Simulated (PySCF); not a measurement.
**Simulated absorption spectrum**

Al(OEt2)F3, C₄H₁₀AlF₃O.
Bonds: Al1–O2, Al1–F17, Al1–F18, Al1–F19, O2–C3, O2–C5, C3–C4, C5–C6. Hydrogens: H7, H8 on C3; H9, H10, H11 on C4; H12, H13 on C5; H14, H15, H16 on C6.

Level of theory: TDDFT B3LYP/def2-SVPD, vertical, gas phase, core orbitals frozen in the response (PySCF 2.14.0, density-fitted response routines). The structure is a single PBE0-D3(BJ)/def2-SVP conformer in the gas phase; no vibrational or solvent corrections.

Broadening: Gaussians 0.5 eV wide at half height, area fixed by f = 4.319×10⁻⁹ ∫ε dν̃. The cross-section is σ = 3.8235×10⁻²¹ ε cm², given in Mb (10⁻¹⁸ cm²). The width is an assumption, not a result. The curve ends short of the highest state used, and states not computed would add to its high-energy end.

| E (eV) | σ (Mb) |
| --- | --- |
| 7.34 | 0.00 |
| 7.40 | 0.01 |
| 7.46 | 0.01 |
| 7.53 | 0.03 |
| 7.59 | 0.07 |
| 7.66 | 0.14 |
| 7.72 | 0.23 |
| 7.78 | 0.36 |
| 7.85 | 0.55 |
| 7.91 | 0.73 |
| 7.97 | 0.90 |
| 8.04 | 1.05 |
| 8.10 | 1.14 |
| 8.17 | 1.23 |
| 8.23 | 1.36 |
| 8.29 | 1.61 |
| 8.36 | 2.19 |
| 8.42 | 3.01 |
| 8.48 | 4.18 |
| 8.55 | 6.03 |
| 8.61 | 8.04 |
| 8.68 | 10.88 |
| 8.74 | 13.71 |
| 8.80 | 16.79 |
| 8.87 | 20.42 |
| 8.93 | 23.20 |
| 8.99 | 25.35 |
| 9.06 | 26.74 |
| 9.12 | 27.04 |
| 9.19 | 26.88 |

Question: Locate the maxima and give the states behind the curve.

Answer: 136 nm (9.12 eV), ε about 7100, made up of S4 (19%), S5 (17%), S6 (31%) and S8 (13%) (ε in L mol⁻¹ cm⁻¹; maxima over ε = 5, shares over 10%). The states used: S1 8.09 eV (f 0.0049); S2 8.64 eV (f 0.011); S3 8.75 eV (f 0.016); S4 8.98 eV (f 0.031); S5 9.00 eV (f 0.026); S6 9.12 eV (f 0.040); S7 9.12 eV (f 0.0091); S8 9.22 eV (f 0.018); S9 9.43 eV (f 0.013); S10 9.50 eV (f 0.0062); S11 9.61 eV (f 0.063); S12 9.66 eV (f 0.048); S13 9.73 eV (f 0.037); S14 9.74 eV (f 0.055); S15 9.79 eV (f 0.072).

Question: What would ε be at 9.12 eV, the highest of these maxima, with half the width (0.25 eV)?

Answer: About 9440 L mol⁻¹ cm⁻¹ against 7070, a factor of about 1.3; a lone state at its own centre would give exactly 2.

Question: Coming from long wavelengths, where does ε first pass 100 L mol⁻¹ cm⁻¹?

Answer: At about 159 nm (7.79 eV), 0.30 eV below S1.

Time: 63 s wall, 2.3 min CPU (with the writing of density and orbital grids); peak memory 1.7 GiB. Hardware: 2 threads of an Intel Xeon 6975P-C, no GPU, shared host with 192 logical CPUs at a one-minute load of 96.
